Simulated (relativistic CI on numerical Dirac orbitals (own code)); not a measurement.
## Ra XLVI: sensitivity of the levels to the model

Base calculation: Dirac-Coulomb-Breit CI, orbitals from a KLI potential per configuration, model QED (radiative potential, 1s self-energy scaled to tabulated hydrogen-like ionisation energies), unscaled Slater integrals.

Configurations in the expansion (outside the closed core [Ar] 3d10): 4s2 4p6 4d7, 4s2 4p6 4d6 4f, 4s2 4p5 4d8, 4s2 4p5 4d7 4f, 4s 4p6 4d8, 4s 4p6 4d7 4f, 4s2 4p6 4d6 5s, 4s2 4p6 4d5 4f 5s, 4s2 4p6 4d6 5p, 4s2 4p5 4d7 5s, 4s2 4p6 4d6 5f, 4p6 4d8 4f, 4s2 4p6 4d5 5s 5p, 4s 4p6 4d7 5s, 4s2 4p6 4d6 6s, 4p6 4d9, 4p5 4d10, 4p5 4d9 4f, 4s2 4p6 4d5 5s2, 4s2 4p6 4d4 4f 5s2, 4s2 4p5 4d5 4f 5s2, 4s 4p6 4d5 4f 5s2, 4p6 4d8 5s, 4p5 4d9 5s, 4p5 4d8 4f 5s, 4p6 4d7 5s2, 4p6 4d6 4f 5s2, 4p5 4d8 5s2, 4p5 4d7 4f 5s2. Double excitations out of closed p, d and f shells are left out; levels of such configurations are missing from the list, as are those of other unlisted configurations, and high levels can miss mixing partners.

Variants: (1) P86 correlation estimate; (2) non-relativistic limit; (3) one mean potential for all configurations. Shifts of the energy above 4s2 4p6 4d7 4F_9/2, in cm⁻¹, for the lowest level and the first level of each name with at least 55 % of one term (blank where a level changes its place among those of its configuration and J or its character, or is not in the variant):

```json
{"Level": "4s2 4p6 4d7 4F_9/2", "Base": "0", "Δ(1)": "0", "Δ(2)": "0", "Δ(3)": "0"}
{"Level": "4s2 4p6 4d7 4F_7/2", "Base": "341231", "Δ(1)": "-1", "Δ(2)": "-341231", "Δ(3)": "+32"}
{"Level": "4s2 4p6 4d7 4P_5/2", "Base": "392338", "Δ(1)": "-2", "Δ(2)": "-333909", "Δ(3)": "+20"}
{"Level": "4s2 4p6 4d7 2H_11/2", "Base": "405695", "Δ(1)": "-1", "Δ(2)": "-326240", "Δ(3)": "+18"}
{"Level": "4s2 4p6 4d7 2F_7/2", "Base": "436238", "Δ(1)": "-1", "Δ(2)": "", "Δ(3)": "+9"}
{"Level": "4s2 4p6 4d7 2F_5/2", "Base": "453013", "Δ(1)": "-2", "Δ(2)": "", "Δ(3)": "+1"}
{"Level": "4s2 4p6 4d7 2D_3/2", "Base": "536617", "Δ(1)": "-5", "Δ(2)": "", "Δ(3)": "-22"}
{"Level": "4s2 4p6 4d7 4F_5/2", "Base": "715700", "Δ(1)": "-3", "Δ(2)": "", "Δ(3)": "+54"}
{"Level": "4s2 4p6 4d7 2H_9/2", "Base": "753189", "Δ(1)": "-3", "Δ(2)": "-673734", "Δ(3)": "+47"}
{"Level": "4s2 4p5 4d8 4G°_11/2", "Base": "2144689", "Δ(1)": "+1663", "Δ(2)": "-438558", "Δ(3)": "-677"}
```

At this charge energies of transitions that change n are usually good to better than 1 %, and those within a shell (Δn = 0) to a few per cent.

Ionisation energy from the two ground configurations alone: base 2409.1 eV; P86 correlation estimate 2411.33 eV. The NIST ASD value (theoretical) is 2409 eV.

LS names give the leading component of a level, which can be under half, so a name can repeat, a term be missing and a line seem to break the LS rules.

Cost: 4 timed runs behind this needed 13 to 17 s of wall time each, on one thread of Intel Xeon Platinum 8488C (Sapphire Rapids). The hosts were shared with other jobs, which can slow a run.
